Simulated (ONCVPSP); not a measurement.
plutonium (Pu): one change to an ONCV potential, before and after

Pu (Z = 94), optimised norm-conserving Vanderbilt (ONCV), made with ONCVPSP 4.0.1 (PBEsol, fully relativistic). Core [Xe] 4f14 5d10, reference 5f6 6s2 6p6 7s0.5 (charge +1.5). Waves: 6s+7s: rc 2.60 bohr, ncon 4, nbas 7, qcut 3.8 1/bohr, 2 projectors; 6p: rc 1.75 bohr, ncon 3, nbas 8, qcut 5 1/bohr, 2 projectors, debl 0.9 Ha; d scattering state at 0.31 Ha: rc 2.40 bohr, ncon 3, nbas 8, qcut 4.4 1/bohr, 2 projectors, debl 3.7 Ha; 5f: rc 1.90 bohr, ncon 3, nbas 8, qcut 9.9 1/bohr, 2 projectors, debl 3.2 Ha. Local part: polynomial inside 1.20 bohr (lpopt 3, dvloc0 2 Ha). Core correction: polynomial model core, fcfact 0.45.

Open shells are filled in proportion to 2j + 1.

In the p channel the program set the typed energies aside and used -1.092, 0.250 Ha (j = l + 1/2; the other j can differ). In the d channel the program set the typed energies aside and used 0.050, 3.750 Ha (j = l + 1/2; the other j can differ).

Change: f: rc 2.46.

Cutoffs: the cutoffs (Ha) at which the residual kinetic energy of the hardest occupied pseudo-wave falls to 1 and 0.1 mHa per electron; they do not see the model core or the augmentation charge, which bear on the density cutoff. Errors are all-electron minus pseudo energies relative to the spin-unpolarised reference configuration.

How do hardness, ghosts and transferability respond?

The potential gets softer (35 Ha and 71 Ha → 29 Ha and 71 Ha); both files keep a bound ghost (s); of the 4 tests that both files solve, the error grows in 1 and shrinks in 0 by more than 15 % and 0.3 meV (median size 1.2 → 1.1 meV). A larger radius leaves more room for a smooth pseudo-wave, so fewer plane waves are needed.

| quantity | base | changed |
| --- | --- | --- |
| cutoff, loose | 35 Ha | 29 Ha |
| cutoff, tight | 71 Ha | 71 Ha |
| loose cutoff by channel | s 6.0 Ha, p 13 Ha, f 35 Ha | s 6.0 Ha, p 13 Ha, f 29 Ha |
| bound ghosts | s | s |
| GHOST(+) flags under 300 eV | p3/2 at 69.8 eV, p1/2 at 112.3 eV, d5/2 at 160.4 eV, d3/2 at 164.1 eV | p3/2 at 69.8 eV, p1/2 at 112.3 eV, d5/2 at 160.4 eV, d3/2 at 164.1 eV |
| error for 5f6 6s2 6p6 7s2, meV [ΔE -11.52 eV] | -2.3 | -2.0 |
| error for 5f6 6s2 6p6 7s1, meV [ΔE -5.14 eV] | -0.1 | -0.1 |
| error for 5f6 6s2 6p6 7s0, meV [ΔE 6.52 eV] | -0.1 | -0.2 |
| error for 5f7 6s2 6p6 7s0, meV [ΔE -3.00 eV] | +9.2 | +30 |
| s: phases at 2.63 bohr within 0.05 rad from the reference energy up to (Ha; the scan ends near 5) | 3.2 | 3.2 |
| p3/2: phases at 1.77 bohr within 0.05 rad from the reference energy up to (Ha; the scan ends near 5) | 2.5 | 2.5 |
| p1/2: phases at 1.77 bohr within 0.05 rad from the reference energy up to (Ha; the scan ends near 5) | 3.0 | 3.0 |
| d5/2: phases at 2.44 bohr within 0.05 rad from the reference energy up to (Ha; the scan ends near 5) | 2.8 | 2.8 |
| d3/2: phases at 2.44 bohr within 0.05 rad from the reference energy up to (Ha; the scan ends near 5) | 2.5 | 2.5 |
| rms error of d²Exc/dni dnj with the model core, mHa | 2.47 | 2.71 |

 A true bound ghost makes a file unfit for plane-wave use even where its test errors are small: the radial tests pick states by their node count and pass the ghost by.

The phases are scanned on a grid, which can step over a narrow ghost, so a range of agreement may be shorter than given.

Of two timed runs behind this, the shorter took 8.5 s of wall time and the longer 8.6 s, on one thread (processor not recorded).
